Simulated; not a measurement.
Rh I, 45 electrons, occupied as [Kr] 4d8 5s1 (the NIST ground configuration).

All-electron calculation, scalar-relativistic Kohn-Sham, PBE, spin-polarised, spherical densities, finite nucleus; open shells are filled with parallel spins first (spin-orbit coupling, left out, can overturn this in heavy ions); Fermi nuclear charge, rms radius 4.4945 fm. Program: a radial shooting solver on a logarithmic mesh with Libxc functionals.

Energy parts (hartree):
part                        energy
total                  -4784.06951
kinetic                 4954.46685
electron-nucleus      -11547.73108
Hartree                 1947.73528
exchange-correlation    -138.54056

Orbitals (lengths in bohr, moments of r in powers of bohr):
| orbital | occ. | eigenvalue (hartree) | <r> |
|---|---|---|---|
| 1s up | 1 | -846.6227 | 0.03263 |
| 1s down | 1 | -846.6222 | 0.03263 |
| 2s up | 1 | -122.7408 | 0.1419 |
| 2s down | 1 | -122.7302 | 0.1419 |
| 2p up | 3 | -110.0007 | 0.1237 |
| 2p down | 3 | -109.9926 | 0.1237 |
| 3s up | 1 | -21.93042 | 0.3907 |
| 3s down | 1 | -21.92464 | 0.3906 |
| 3p up | 3 | -17.74225 | 0.3905 |
| 3p down | 3 | -17.73570 | 0.3905 |
| 3d up | 5 | -11.04635 | 0.3704 |
| 3d down | 5 | -11.03644 | 0.3703 |
| 4s up | 1 | -3.04899 | 0.9811 |
| 4s down | 1 | -3.00188 | 0.9793 |
| 4p up | 3 | -1.87186 | 1.083 |
| 4p down | 3 | -1.82160 | 1.081 |
| 4d up | 5 | -0.23961 | 1.589 |
| 4d down | 3 | -0.18432 | 1.598 |
| 5s up | 1 | -0.17498 | 3.239 |
| 5s down | 0 | -0.13018 | 3.373 |

The highest occupied level is 5s up at -4.762 eV. Spin moment in Bohr magnetons: 3.

Timing: the calculation behind this took 0.2 s of wall time on one thread (processor not recorded).
